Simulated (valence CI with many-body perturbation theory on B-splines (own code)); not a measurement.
## U+: fill in the table

Computed by valence CI with perturbative core correlation (CI+MBPT): five valence electrons over a frozen Dirac-Fock core [Rn], a basis of 7 s, 7 p, 7 d, 7 f, 4 g, 2 h functions for each j, with the one-electron correlation potential Σ1 (screened to all orders), the two-electron term Σ2, the three-electron term Σ3, Breit, model QED; selected single and double excitations, second order for the rest (own B-spline code, finite nucleus).

With an open or low-lying f shell, different configurations can be misplaced against each other by up to about 5,000 cm⁻¹. Among the levels kept, up to 1800 cm⁻¹ of a level comes from second order outside the variational space, and about a tenth of that is noise between levels of different J, which matters for small intervals. Only levels of the ground parity were solved; by the run's estimate the other parity begins above the list, which can be wrong where configurations are misplaced.

```
                              Level  E (eV)
               (5f5/2^3 7s^2) J=9/2  0.0000
      (5f5/2^3 6d3/2 7s) J=11/2 [a]  0.0334
       (5f5/2^3 6d3/2 7s) J=9/2 [a]       ?
          (5f5/2^3 6d3/2 7s) J=13/2  0.2106
      (5f5/2^3 6d3/2 7s) J=11/2 [b]  0.3018
           (5f5/2^3 6d3/2^2) J=13/2  0.5527
        (5f5/2^2 5f7/2 7s^2) J=11/2  0.5596
       (5f5/2^3 6d3/2 7s) J=5/2 [a]  0.5992
    (5f5/2^2 5f7/2 6d3/2 7s) J=15/2       ?
(5f5/2^2 5f7/2 6d3/2 7s) J=13/2 [a]  0.7044
       (5f5/2^3 6d3/2 7s) J=7/2 [a]  0.7056
(5f5/2^2 5f7/2 6d3/2 7s) J=11/2 [a]  0.7394
       (5f5/2^3 6d3/2 7s) J=7/2 [b]       ?
(5f5/2^2 5f7/2 6d3/2 7s) J=13/2 [b]  0.7740
           (5f5/2^3 6d3/2 7s) J=1/2       ?
       (5f5/2^3 6d3/2 7s) J=9/2 [b]  0.8603
               (5f5/2^3 7s^2) J=3/2       ?
       (5f5/2^3 6d5/2 7s) J=9/2 [a]       ?
          (5f5/2^3 6d5/2 7s) J=11/2  0.9778
           (5f5/2^3 6d5/2 7s) J=7/2  0.9788
```

Levels are named by their leading jj configuration (3d3/2^4 stands for four electrons in 3d with j = 3/2), which in mixed levels can hold well under half, so a name can repeat and another be missing. Letters in brackets count levels of one name in rising energy.

(1) The levels stand in rising order. What does the calculation give for the missing energies?

Results:

(1) (5f5/2^3 6d3/2 7s) J=9/2 [a] 0.1303; (5f5/2^2 5f7/2 6d3/2 7s) J=15/2 0.6500; (5f5/2^3 6d3/2 7s) J=7/2 [b] 0.7522; (5f5/2^3 6d3/2 7s) J=1/2 0.8577; (5f5/2^3 7s^2) J=3/2 0.8603; (5f5/2^3 6d5/2 7s) J=9/2 [a] 0.9316.

Run time: the run behind this took 30 min of wall time on one thread of Arm Neoverse V1. The host was shared with other jobs.
